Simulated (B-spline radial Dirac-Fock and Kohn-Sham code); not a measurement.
**Diagram lines of Mt⁶⁹⁺**

System: meitnerium as Mt⁶⁹⁺ in the configuration 1s2 2s2 2p6 3s2 3p6 3d10 4s2 4p6 4d4 (predicted ground configuration).

The computed values come from a B-spline atomic structure program: multi-electron Dirac-Fock with separately optimised hole states, Breit and Lamb-shift corrections added in first order. A line energy is the difference of two single-hole energies; the list is a selection of electric-dipole transitions between resolved j subshells. The model has no electron correlation.

```
        line  energy (eV)  wavelength (Å)
 Kβ2' (K-N3)     176253.9        0.070344
Kβ2'' (K-N2)     175480.6        0.070654
  Kβ1 (K-M3)     170665.9        0.072647
  Kβ3 (K-M2)     168376.9        0.073635
  Kα1 (K-L3)     151801.7        0.081675
  Kα2 (K-L2)     142613.4        0.086937
 Lγ3 (L1-N3)      34698.7         0.35732
 Lγ2 (L1-N2)      33925.4         0.36546
 Lγ5 (L2-N1)      32636.5         0.37989
 Lβ3 (L1-M3)      29110.8         0.42590
 Lβ1 (L2-M4)      28760.1         0.43110
 Lβ4 (L1-M2)      26821.7         0.46225
```
